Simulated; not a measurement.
Species: Pa I. Configuration: [Rn] 5f2 6d1 7s2.

Calculated with a radial shooting solver on a logarithmic mesh with Libxc functionals: Dirac Kohn-Sham, BLYP, spin-unpolarised, spherical densities, point nucleus; open shells fill j = l - 1/2 first.

Energy parts (eV):
| part | energy |
|---|---|
| total | -742961.46 |
| kinetic | 906496.23 |
| electron-nucleus | -1914363.33 |
| Hartree | 277706.77 |
| exchange-correlation | -12801.13 |

Orbitals (lengths in bohr, moments of r in powers of bohr):
[
 {"orbital": "1s1/2", "occ.": "2", "eigenvalue (eV)": "-112802.6", "<r>": "0.01386"},
 {"orbital": "2s1/2", "occ.": "2", "eigenvalue (eV)": "-20977.82", "<r>": "0.05744"},
 {"orbital": "2p1/2", "occ.": "2", "eigenvalue (eV)": "-20216.48", "<r>": "0.04659"},
 {"orbital": "2p3/2", "occ.": "4", "eigenvalue (eV)": "-16587.97", "<r>": "0.05669"},
 {"orbital": "3s1/2", "occ.": "2", "eigenvalue (eV)": "-5273.622", "<r>": "0.1495"},
 {"orbital": "3p1/2", "occ.": "2", "eigenvalue (eV)": "-4928.772", "<r>": "0.1406"},
 {"orbital": "3p3/2", "occ.": "4", "eigenvalue (eV)": "-4095.171", "<r>": "0.1588"},
 {"orbital": "3d3/2", "occ.": "4", "eigenvalue (eV)": "-3548.796", "<r>": "0.1370"},
 {"orbital": "3d5/2", "occ.": "6", "eigenvalue (eV)": "-3378.790", "<r>": "0.1424"},
 {"orbital": "4s1/2", "occ.": "2", "eigenvalue (eV)": "-1332.494", "<r>": "0.3256"},
 {"orbital": "4p1/2", "occ.": "2", "eigenvalue (eV)": "-1177.891", "<r>": "0.3242"},
 {"orbital": "4p3/2", "occ.": "4", "eigenvalue (eV)": "-961.7896", "<r>": "0.3606"},
 {"orbital": "4d3/2", "occ.": "4", "eigenvalue (eV)": "-715.4616", "<r>": "0.3579"},
 {"orbital": "4d5/2", "occ.": "6", "eigenvalue (eV)": "-675.6303", "<r>": "0.3689"},
 {"orbital": "4f5/2", "occ.": "6", "eigenvalue (eV)": "-352.1853", "<r>": "0.3597"},
 {"orbital": "4f7/2", "occ.": "8", "eigenvalue (eV)": "-341.9193", "<r>": "0.3652"},
 {"orbital": "5s1/2", "occ.": "2", "eigenvalue (eV)": "-292.6266", "<r>": "0.6825"},
 {"orbital": "5p1/2", "occ.": "2", "eigenvalue (eV)": "-233.2714", "<r>": "0.7116"},
 {"orbital": "5p3/2", "occ.": "4", "eigenvalue (eV)": "-182.9405", "<r>": "0.7911"},
 {"orbital": "5d3/2", "occ.": "4", "eigenvalue (eV)": "-96.3812", "<r>": "0.8919"},
 {"orbital": "5d5/2", "occ.": "6", "eigenvalue (eV)": "-88.9732", "<r>": "0.9205"},
 {"orbital": "6s1/2", "occ.": "2", "eigenvalue (eV)": "-44.9753", "<r>": "1.513"},
 {"orbital": "6p1/2", "occ.": "2", "eigenvalue (eV)": "-28.0586", "<r>": "1.699"},
 {"orbital": "6p3/2", "occ.": "4", "eigenvalue (eV)": "-19.9172", "<r>": "1.942"},
 {"orbital": "7s1/2", "occ.": "2", "eigenvalue (eV)": "-3.9588", "<r>": "4.166"},
 {"orbital": "6d3/2", "occ.": "1", "eigenvalue (eV)": "-2.3781", "<r>": "3.267"},
 {"orbital": "5f5/2", "occ.": "2", "eigenvalue (eV)": "-2.1424", "<r>": "1.611"},
 {"orbital": "6d5/2", "occ.": "0", "eigenvalue (eV)": "-1.9307", "<r>": "3.500"},
 {"orbital": "5f7/2", "occ.": "0", "eigenvalue (eV)": "-1.4565", "<r>": "1.686"}
]

The highest occupied level is 5f5/2 at -2.142 eV. The density falls to 0.001 e/bohr^3 at r = 5.42 bohr.

Timing: the run behind this needed 0.29 s of wall time on one thread (processor not recorded).
